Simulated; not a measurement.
Results of a calculation; reference values are marked as such.
All-electron atom: the thorium ion Th2+ in [Rn] 5f1 6d1. Level of theory: scalar-relativistic Kohn-Sham, LDA (Slater exchange, Perdew-Wang correlation), spin-polarised, spherical densities, finite nucleus; open shells are filled with parallel spins first (spin-orbit coupling, left out, can overturn this in heavy ions); Fermi nuclear charge, rms radius 5.7848 fm (a radial shooting solver on a logarithmic mesh with Libxc functionals).

Normalised radial functions P(r) = r R(r), r in bohr:

r	6s up	6d up
0.0008884	0.0562	0.0000
0.001214	0.0686	0.0000
0.001645	0.0822	0.0000
0.002247	0.0969	0.0001
0.003046	0.1106	0.0001
0.004161	0.1214	0.0003
0.005684	0.1245	0.0007
0.007703	0.1143	0.0015
0.01052	0.0833	0.0032
0.01438	0.0260	0.0070
0.01949	-0.0530	0.0144
0.02662	-0.1391	0.0285
0.03637	-0.1875	0.0526
0.04929	-0.1438	0.0863
0.06733	0.0176	0.1232
0.09126	0.2098	0.1374
0.1247	0.2456	0.0921
0.1703	-0.0131	-0.0296
0.2308	-0.3312	-0.1622
0.3153	-0.2541	-0.1784
0.4308	0.2665	0.0004
0.5839	0.5379	0.2383
0.7977	0.0567	0.2945
1.09	-0.7147	0.0456
1.477	-0.9693	-0.3391
2.018	-0.6517	-0.6217
2.734	-0.2530	-0.6476
3.736	-0.0510	-0.4548
5.103	-0.0046	-0.2067
6.917	-0.0002	-0.0565
9.449	0.0000	-0.0073

6s up: eigenvalue -56.517 eV, 5 radial nodes at r = 0.0160, 0.0655, 0.168, 0.372, 0.816 bohr, <r> = 1.55 bohr, 90 % of the charge inside 2.20 bohr. 6d up: eigenvalue -14.293 eV, 3 radial nodes at r = 0.160, 0.431, 1.13 bohr, <r> = 2.85 bohr, 90 % of the charge inside 4.21 bohr.

Timing: the calculation behind this took 0.34 s of wall time on one thread (processor not recorded).
